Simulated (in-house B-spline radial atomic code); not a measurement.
## Ionising the meitnerium ion Mt⁴⁰⁺ with different functionals

Computed with a radial B-spline atomic code at the basis-set limit: scalar-relativistic (spin-free X2C) Hamiltonian, Fermi nucleus of rms radius 6.01962 fm, spin-polarised at highest spin, spherical fractional occupations for the functionals. The ionisation energy is the difference of two self-consistent energies, [Xe] 4f14 5d1 → [Xe] 4f14, without Breit or QED terms; ε is the level of the shell that loses the electron (its least bound occupied spin orbital). There is no spin-orbit coupling in this Hamiltonian.

Hybrids are left out here: with spherical fractional occupations of an open shell their exact exchange keeps a self-interaction that integer-occupation calculations don't have.

```
           method  rung  ΔSCF (eV)  -ε(5d) (eV)
LDA exchange-only   LDA    1419.24      1398.41
             AM05   GGA          ?            ?
             BP86   GGA          ?            ?
             PW91   GGA    1421.34      1400.57
```

(1) What does AM05 give?

(2) What does BP86 give?

(3) How do they compare with the NIST value?

Results:

(1) ΔSCF 1421.39 eV, and -ε(5d) = 1400.62 eV.

(2) ΔSCF 1421.22 eV, and -ε(5d) = 1400.47 eV.

(3) NIST lists 1439 eV ± 4 (tabulated theory, ground level to ground level). Errors run from -19.76 to -17.61 eV. The correlated functionals all miss on the same side by more than they spread, so the cause is common to them (spin-orbit coupling, Breit-QED terms, multiplet and fine-structure energies, or a listed next ion that isn't the cheapest removal here) and closeness doesn't rank the functionals.

Timing: 4 timed runs behind this took 0.29 to 0.42 s of wall time each, on one thread (processor not recorded).
